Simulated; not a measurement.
Reaction (substitution at a C–B bond): `N=C(N)BO` + H₂Te → `N=C(N)[TeH]` + `BO`

Gas-phase electronic energies from the program, PBE0-D4/def2-TZVP geometries. CCSD(T)/CBS adds triple-zeta CCSD(T) − MP2 to the extrapolated MP2 energy (def2 sets, frozen cores). This one scheme is used for every species. DFT in def2-TZVPP. B3LYP here is the variant with VWN-RPA as its local correlation; programs differ in this. def2 core potentials past Kr. For Te outer-core shells are correlated without core-valence functions, which leaves a few kJ/mol of doubt a bond. One conformer a species, not always the lowest.

```json
{"level": "B2PLYP", "ΔE (kJ/mol)": "32.3"}
{"level": "PBE0", "ΔE (kJ/mol)": "35.9"}
{"level": "B3LYP", "ΔE (kJ/mol)": "34.8"}
{"level": "CCSD(T)/def2-TZVPP", "ΔE (kJ/mol)": "35.5"}
```

**Question.** What does CCSD(T)/CBS give? (Estimate.)

**Answer.** Computed: +31.8 kJ/mol. The listed levels differ from it by 0.5, 4.1, 3.0, 3.7 kJ/mol.

Largest T1 diagnostic among the species: 0.014.

In def2-TZVPP, CCSD(T) changes the Hartree–Fock value by −14.0 kJ/mol (the triples alone add −4.6 kJ/mol) and MP2 changes it by −23.9 kJ/mol. From PBE to PBE0 (25 % exact exchange), in def2-TZVPP and without D4, ΔE moves by +7.1 kJ/mol.

CCSD(T)/CBS has its own doubt, a few kJ/mol and more with outer-core shells, so smaller differences from it don't rank the levels.

Wall times of runs on species here (3 to 10 atoms): PBE0-D4/def2-TZVPP single point (4 runs), 0.25 to 2.7 s each; PBE0-D4/def2-TZVP vibrational analysis (3 runs), 1.5 s to 1.8 min each. They ran on 2 threads of AMD EPYC 7R13 or Arm Neoverse V2 (where recorded). Some hosts were shared, and the program was a development build.
